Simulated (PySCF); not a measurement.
PySCF input (HF/def2-TZVPD):

```python
from pyscf import gto, scf, dft

mol = gto.M(
    atom='''
    B    -0.77657967    0.03230627   -0.00413419
    N     0.60979542   -0.02536793    0.00324630
    H    -1.39837774   -0.98543134   -0.02544751
    H    -1.31189213    1.09818051    0.01101914
    H     1.19719081    0.79223349    0.02089926
    H     1.12740949   -0.88893853   -0.00852404
    ''',
    basis='def2-tzvpd',
    charge=0,
    spin=0,
    verbose=4,
)

mf = scf.RHF(mol).density_fit(auxbasis='def2-universal-jkfit')
mf.conv_tol = 1e-9
mf.max_cycle = 100
mf.max_memory = 1500
mf.kernel()
if not mf.converged:
    mf = mf.newton()
    mf.kernel(mf.make_rdm1())
mf.analyze()
```

Output:

```
PySCF version 2.14.0

[INPUT] verbose = 4
[INPUT] num. atoms = 6
[INPUT] num. electrons = 16
[INPUT] charge = 0
[INPUT] spin (= nelec alpha-beta = 2S) = 0
[INPUT] symmetry False subgroup None
[INPUT] Mole.unit = angstrom
[INPUT] Symbol           X                Y                Z      unit          X                Y                Z       unit  Magmom
[INPUT]  1 B     -0.776579670000   0.032306270000  -0.004134190000 AA   -1.467522890205   0.061050002406  -0.007812486847 Bohr   0.0
[INPUT]  2 N      0.609795420000  -0.025367930000   0.003246300000 AA    1.152346335814  -0.047938440047   0.006134617918 Bohr   0.0
[INPUT]  3 H     -1.398377740000  -0.985431340000  -0.025447510000 AA   -2.642550947288  -1.862195347163  -0.048088824452 Bohr   0.0
[INPUT]  4 H     -1.311892130000   1.098180510000   0.011019140000 AA   -2.479116830672   2.075260399235   0.020823156728 Bohr   0.0
[INPUT]  5 H      1.197190810000   0.792233490000   0.020899260000 AA    2.262362749746   1.497104322808   0.039493877606 Bohr   0.0
[INPUT]  6 H      1.127409490000  -0.888938530000  -0.008524040000 AA    2.130495166336  -1.679850363273  -0.016108101075 Bohr   0.0

nuclear repulsion = 32.2949639009591
number of shells = 46
number of NR pGTOs = 148
number of NR cGTOs = 110
basis = def2-tzvpd
ecp = {}

******** <class 'pyscf.df.df_jk.DFRHF'> ********
method = DFRHF
initial guess = minao
damping factor = 0
level_shift factor = 0
DIIS = <class 'pyscf.scf.diis.CDIIS'>
diis_start_cycle = 1
diis_space = 8
diis_damp = 0
SCF conv_tol = 1e-09
SCF conv_tol_grad = None
SCF max_cycles = 100
direct_scf = False
Set gradient conv threshold to 3.16228e-05
Initial guess from minao.
******** <class 'pyscf.df.df.DF'> ********
auxbasis = def2-universal-jkfit
init E= -81.5496619102737
  HOMO = -0.343860760435455  LUMO = 0.0432137764305865  gap/eV = 10.53283
cycle= 1 E= -81.5040463504573  delta_E= 0.0456  |g|= 0.256  |ddm|= 1.48
  HOMO = -0.438711948110535  LUMO = 0.0514827741290809  gap/eV = 13.33888
cycle= 2 E= -81.5262234029911  delta_E= -0.0222  |g|= 0.0655  |ddm|= 0.273
  HOMO = -0.449301119114798  LUMO = 0.05167542984627  gap/eV = 13.63227
cycle= 3 E= -81.5277840428882  delta_E= -0.00156  |g|= 0.0281  |ddm|= 0.08
  HOMO = -0.438588501405471  LUMO = 0.0519966638427292  gap/eV = 13.34950
cycle= 4 E= -81.5279817374928  delta_E= -0.000198  |g|= 0.0056  |ddm|= 0.0201
  HOMO = -0.43988085086067  LUMO = 0.0519716020987797  gap/eV = 13.38399
cycle= 5 E= -81.527991824939  delta_E= -1.01e-05  |g|= 0.00099  |ddm|= 0.0053
  HOMO = -0.439944234320194  LUMO = 0.0519646654942285  gap/eV = 13.38552
cycle= 6 E= -81.5279924178759  delta_E= -5.93e-07  |g|= 0.000257  |ddm|= 0.00137
  HOMO = -0.439895146817166  LUMO = 0.051967269541942  gap/eV = 13.38426
cycle= 7 E= -81.5279924740605  delta_E= -5.62e-08  |g|= 7.94e-05  |ddm|= 0.000444
  HOMO = -0.439897174334771  LUMO = 0.0519668280296806  gap/eV = 13.38430
cycle= 8 E= -81.5279924783017  delta_E= -4.24e-09  |g|= 1.9e-05  |ddm|= 0.000138
  HOMO = -0.439897904971566  LUMO = 0.0519668213562259  gap/eV = 13.38432
cycle= 9 E= -81.5279924785999  delta_E= -2.98e-10  |g|= 3.49e-06  |ddm|= 4.42e-05
  HOMO = -0.439897833191218  LUMO = 0.0519668415572205  gap/eV = 13.38432
Extra cycle  E= -81.5279924786067  delta_E= -6.76e-12  |g|= 1.44e-06  |ddm|= 4.35e-06
converged SCF energy = -81.5279924786067
**** SCF Summaries ****
Total Energy =                         -81.527992478606677
Nuclear Repulsion Energy =              32.294963900959068
One-electron Energy =                 -173.324670256995432
Two-electron Energy =                   59.501713877429680
Two-electron Coulomb Energy =           71.458721668125108
DFT Exchange-Correlation Energy =      -11.957007790695428
HOMO-LUMO gap [eV] =                    13.384319534181495
**** MO energy ****
MO #1   energy= -15.5561893262816  occ= 2
MO #2   energy= -7.58240899434293  occ= 2
MO #3   energy= -1.16097310416847  occ= 2
MO #4   energy= -0.717744049331216 occ= 2
MO #5   energy= -0.684316446997446 occ= 2
MO #6   energy= -0.554961817554842 occ= 2
MO #7   energy= -0.464128041647367 occ= 2
MO #8   energy= -0.439897833191218 occ= 2
MO #9   energy= 0.0519668415572205 occ= 0
MO #10  energy= 0.0963679098924217 occ= 0
MO #11  energy= 0.114964639356352  occ= 0
MO #12  energy= 0.122694799461497  occ= 0
MO #13  energy= 0.150397344277752  occ= 0
MO #14  energy= 0.164399345923036  occ= 0
MO #15  energy= 0.164782683237831  occ= 0
MO #16  energy= 0.169006581931784  occ= 0
MO #17  energy= 0.195756919700981  occ= 0
MO #18  energy= 0.229168361286842  occ= 0
MO #19  energy= 0.242104056644436  occ= 0
MO #20  energy= 0.245073689830115  occ= 0
MO #21  energy= 0.248959602650989  occ= 0
MO #22  energy= 0.28906573368757   occ= 0
MO #23  energy= 0.298212170595473  occ= 0
MO #24  energy= 0.314634305698398  occ= 0
MO #25  energy= 0.330464881766338  occ= 0
MO #26  energy= 0.359465272143576  occ= 0
MO #27  energy= 0.359922103918631  occ= 0
MO #28  energy= 0.386199997125514  occ= 0
MO #29  energy= 0.392399875864547  occ= 0
MO #30  energy= 0.402439713922288  occ= 0
MO #31  energy= 0.410618821143354  occ= 0
MO #32  energy= 0.411335027455297  occ= 0
MO #33  energy= 0.422022797467511  occ= 0
MO #34  energy= 0.440467313559063  occ= 0
MO #35  energy= 0.507564435080751  occ= 0
MO #36  energy= 0.520104930579636  occ= 0
MO #37  energy= 0.549359453330442  occ= 0
MO #38  energy= 0.563953756403194  occ= 0
MO #39  energy= 0.565126406049327  occ= 0
MO #40  energy= 0.599814598629705  occ= 0
MO #41  energy= 0.60371805566675   occ= 0
MO #42  energy= 0.672879349024491  occ= 0
MO #43  energy= 0.732738758910156  occ= 0
MO #44  energy= 0.746373314904874  occ= 0
MO #45  energy= 0.786488411658624  occ= 0
MO #46  energy= 0.826877993355215  occ= 0
MO #47  energy= 0.854584427884841  occ= 0
MO #48  energy= 0.874154568072679  occ= 0
MO #49  energy= 0.930059415464942  occ= 0
MO #50  energy= 0.963410687660821  occ= 0
MO #51  energy= 0.977120873822228  occ= 0
MO #52  energy= 1.05851682563695   occ= 0
MO #53  energy= 1.09287935469824   occ= 0
MO #54  energy= 1.11642846878583   occ= 0
MO #55  energy= 1.18499725582594   occ= 0
MO #56  energy= 1.30848523331335   occ= 0
MO #57  energy= 1.32344878989997   occ= 0
MO #58  energy= 1.46093955010505   occ= 0
MO #59  energy= 1.50008257342537   occ= 0
MO #60  energy= 1.56772806547383   occ= 0
MO #61  energy= 1.59470241499205   occ= 0
MO #62  energy= 1.59762359865024   occ= 0
MO #63  energy= 1.68218912227976   occ= 0
MO #64  energy= 1.8274501952117    occ= 0
MO #65  energy= 1.88583886549533   occ= 0
MO #66  energy= 1.9109422840955    occ= 0
MO #67  energy= 2.06625292372559   occ= 0
MO #68  energy= 2.11804540462185   occ= 0
MO #69  energy= 2.15821181813916   occ= 0
MO #70  energy= 2.17018322197951   occ= 0
MO #71  energy= 2.19979427670001   occ= 0
MO #72  energy= 2.2502197910594    occ= 0
MO #73  energy= 2.25636853200773   occ= 0
MO #74  energy= 2.28824247587664   occ= 0
MO #75  energy= 2.3481767492926    occ= 0
MO #76  energy= 2.39668044318176   occ= 0
MO #77  energy= 2.49065157965129   occ= 0
MO #78  energy= 2.50925571982537   occ= 0
MO #79  energy= 2.53460792488834   occ= 0
MO #80  energy= 2.53800139631074   occ= 0
MO #81  energy= 2.63907407350515   occ= 0
MO #82  energy= 2.82160415422874   occ= 0
MO #83  energy= 2.86394304801868   occ= 0
MO #84  energy= 2.88103773440759   occ= 0
MO #85  energy= 2.92691753241857   occ= 0
MO #86  energy= 3.00436298039487   occ= 0
MO #87  energy= 3.09041448444418   occ= 0
MO #88  energy= 3.20758838940178   occ= 0
MO #89  energy= 3.20988425543393   occ= 0
MO #90  energy= 3.38073612514901   occ= 0
MO #91  energy= 3.43165649171402   occ= 0
MO #92  energy= 3.47685551799914   occ= 0
MO #93  energy= 3.61885247953549   occ= 0
MO #94  energy= 3.75477046799074   occ= 0
MO #95  energy= 3.88731884464618   occ= 0
MO #96  energy= 4.14219699440272   occ= 0
MO #97  energy= 4.650600031601     occ= 0
MO #98  energy= 4.82388646834326   occ= 0
MO #99  energy= 4.97441003474363   occ= 0
MO #100 energy= 5.10991694006118   occ= 0
MO #101 energy= 5.17959783275682   occ= 0
MO #102 energy= 5.34683893375053   occ= 0
MO #103 energy= 5.34810469238513   occ= 0
MO #104 energy= 5.34886925466527   occ= 0
MO #105 energy= 5.47998131684571   occ= 0
MO #106 energy= 5.61758083451583   occ= 0
MO #107 energy= 5.79098811099457   occ= 0
MO #108 energy= 6.30694368243012   occ= 0
MO #109 energy= 15.8761284941646   occ= 0
MO #110 energy= 33.4399289753136   occ= 0
 ** Mulliken pop on meta-lowdin orthogonal AOs  **
 ** Mulliken pop  **
pop of  0 B 1s            1.99993
pop of  0 B 2s            0.84031
pop of  0 B 3s            0.00366
pop of  0 B 4s            0.00030
pop of  0 B 5s            0.00045
pop of  0 B 6s            0.00008
pop of  0 B 2px           0.75746
pop of  0 B 2py           0.98057
pop of  0 B 2pz           0.31927
pop of  0 B 3px           0.00814
pop of  0 B 3py           0.00592
pop of  0 B 3pz           0.00009
pop of  0 B 4px           0.00181
pop of  0 B 4py           0.00001
pop of  0 B 4pz           0.00017
pop of  0 B 3dxy          0.00212
pop of  0 B 3dyz          0.00001
pop of  0 B 3dz^2         0.00184
pop of  0 B 3dxz          0.00619
pop of  0 B 3dx2-y2       0.00375
pop of  0 B 4dxy          0.00062
pop of  0 B 4dyz          0.00000
pop of  0 B 4dz^2         0.00015
pop of  0 B 4dxz          0.00019
pop of  0 B 4dx2-y2       0.00021
pop of  0 B 5dxy          0.00027
pop of  0 B 5dyz          0.00000
pop of  0 B 5dz^2         0.00019
pop of  0 B 5dxz          0.00091
pop of  0 B 5dx2-y2       0.00033
pop of  0 B 4f-3          0.00012
pop of  0 B 4f-2          0.00000
pop of  0 B 4f-1          0.00015
pop of  0 B 4f+0          0.00005
pop of  0 B 4f+1          0.00007
pop of  0 B 4f+2          0.00000
pop of  0 B 4f+3          0.00051
pop of  1 N 1s            1.99999
pop of  1 N 2s            1.23726
pop of  1 N 3s            0.00161
pop of  1 N 4s            0.00148
pop of  1 N 5s            0.00015
pop of  1 N 6s            0.00022
pop of  1 N 2px           1.32519
pop of  1 N 2py           1.22753
pop of  1 N 2pz           1.65249
pop of  1 N 3px           0.00091
pop of  1 N 3py           0.00207
pop of  1 N 3pz           0.01092
pop of  1 N 4px           0.00084
pop of  1 N 4py           0.00134
pop of  1 N 4pz           0.00009
pop of  1 N 3dxy          0.00150
pop of  1 N 3dyz          0.00000
pop of  1 N 3dz^2         0.00269
pop of  1 N 3dxz          0.00001
pop of  1 N 3dx2-y2       0.00149
pop of  1 N 4dxy          0.00092
pop of  1 N 4dyz          0.00000
pop of  1 N 4dz^2         0.00013
pop of  1 N 4dxz          0.00041
pop of  1 N 4dx2-y2       0.00010
pop of  1 N 5dxy          0.00043
pop of  1 N 5dyz          0.00000
pop of  1 N 5dz^2         0.00026
pop of  1 N 5dxz          0.00097
pop of  1 N 5dx2-y2       0.00011
pop of  1 N 4f-3          0.00007
pop of  1 N 4f-2          0.00000
pop of  1 N 4f-1          0.00036
pop of  1 N 4f+0          0.00038
pop of  1 N 4f+1          0.00043
pop of  1 N 4f+2          0.00001
pop of  1 N 4f+3          0.00128
pop of  2 H 1s            1.02334
pop of  2 H 2s            0.00337
pop of  2 H 3s            0.00036
pop of  2 H 2px           0.00136
pop of  2 H 2py           0.00128
pop of  2 H 2pz           0.00005
pop of  2 H 3px           0.00098
pop of  2 H 3py           0.00060
pop of  2 H 3pz           0.00000
pop of  3 H 1s            1.02334
pop of  3 H 2s            0.00337
pop of  3 H 3s            0.00036
pop of  3 H 2px           0.00128
pop of  3 H 2py           0.00136
pop of  3 H 2pz           0.00005
pop of  3 H 3px           0.00106
pop of  3 H 3py           0.00053
pop of  3 H 3pz           0.00000
pop of  4 H 1s            0.74870
pop of  4 H 2s            0.00504
pop of  4 H 3s            0.00346
pop of  4 H 2px           0.00059
pop of  4 H 2py           0.00114
pop of  4 H 2pz           0.00304
pop of  4 H 3px           0.00042
pop of  4 H 3py           0.00063
pop of  4 H 3pz           0.00086
pop of  5 H 1s            0.74870
pop of  5 H 2s            0.00504
pop of  5 H 3s            0.00346
pop of  5 H 2px           0.00050
pop of  5 H 2py           0.00123
pop of  5 H 2pz           0.00304
pop of  5 H 3px           0.00048
pop of  5 H 3py           0.00057
pop of  5 H 3pz           0.00086
 ** Mulliken atomic charges  **
charge of    0B =      0.06413
charge of    1N =     -0.47366
charge of    2H =     -0.03135
charge of    3H =     -0.03135
charge of    4H =      0.23612
charge of    5H =      0.23612
Dipole moment(X, Y, Z, Debye):  1.66638, -0.06932,  0.00887
```
